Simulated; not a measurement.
All-electron atom: neutral polonium in [Hg] 6p4.

Calculated with a radial shooting solver on a logarithmic mesh with Libxc functionals: scalar-relativistic Kohn-Sham, r2SCAN, spin-polarised, spherical densities, finite nucleus; open shells are filled with parallel spins first (spin-orbit coupling, left out, can overturn this in heavy ions); meta-GGA in the generalised Kohn-Sham scheme; Fermi nuclear charge, rms radius 5.5628 fm.

Energy parts (eV):
total: -603768.92
kinetic: 686802.81
electron-nucleus: -1510595.95
Hartree: 231000.99
exchange-correlation: -10976.77

Orbitals (lengths in bohr, moments of r in powers of bohr; r(90%) holds 90 % of the orbital's charge):
orbital  occ.  eigenvalue (eV)  r(90%)      <r^2>
1s up       1        -93323.14  0.0285  0.0003357
1s down     1        -93323.09  0.0285  0.0003357
2s up       1        -16875.14   0.102   0.005074
2s down     1        -16875.14   0.102   0.005074
2p up       3        -14396.09  0.0975   0.004360
2p down     3        -14396.07  0.0975   0.004360
3s up       1        -4108.110   0.247    0.03253
3s down     1        -4108.096   0.247    0.03253
3p up       3        -3399.405   0.256    0.03392
3p down     3        -3399.385   0.256    0.03392
3d up       5        -2696.050   0.240    0.02816
3d down     5        -2696.030   0.240    0.02816
4s up       1        -962.8319   0.529     0.1544
4s down     1        -962.7913   0.529     0.1544
4p up       3        -729.7144   0.571     0.1772
4p down     3        -729.6734   0.571     0.1772
4d up       5        -465.0096   0.615     0.1977
4d down     5        -464.9622   0.615     0.1977
5s up       1        -174.9941    1.15     0.7376
4f up       7        -174.9827   0.677     0.2192
4f down     7        -174.9276   0.676     0.2191
5s down     1        -174.8667    1.15     0.7383
5p up       3        -108.7147    1.32     0.9574
5p down     3        -108.6394    1.32     0.9572
5d up       5         -34.1118    1.77      1.603
5d down     5         -33.9272    1.75      1.578
6s up       1         -18.0296    3.04      4.908
6s down     1         -16.5145    3.00      4.787
6p up       3          -6.4786    4.15      8.818
6p down     1          -4.8170    4.33      9.421

The highest occupied level is 6p down at -4.817 eV. The electron density at the nucleus is 3.486e+06 e/bohr^3 (large components only). For comparison, the ionisation energy in NIST's Atomic Spectra Database is 8.418 eV (measured). In exact Kohn-Sham theory the highest level is minus the ionisation energy, but local and semilocal functionals leave it too shallow, through self-interaction and a potential that decays too fast; potentials with the right tail come closer. The spin density at the nucleus is -17.93 e/bohr^3 (1s -1.08, 2s 0.50, 3s 0.68, 4s 0.61, 5s 3.07, 6s -21.71). Summed over all electrons, <r^2> = 75.70 bohr^2, which gives a Langevin (diamagnetic) susceptibility term of -60 x 10^-6 cm^3/mol. Spin moment in Bohr magnetons: 2.

Time and hardware: the calculation behind this needed 0.25 s (wall time) on one thread (processor not recorded).
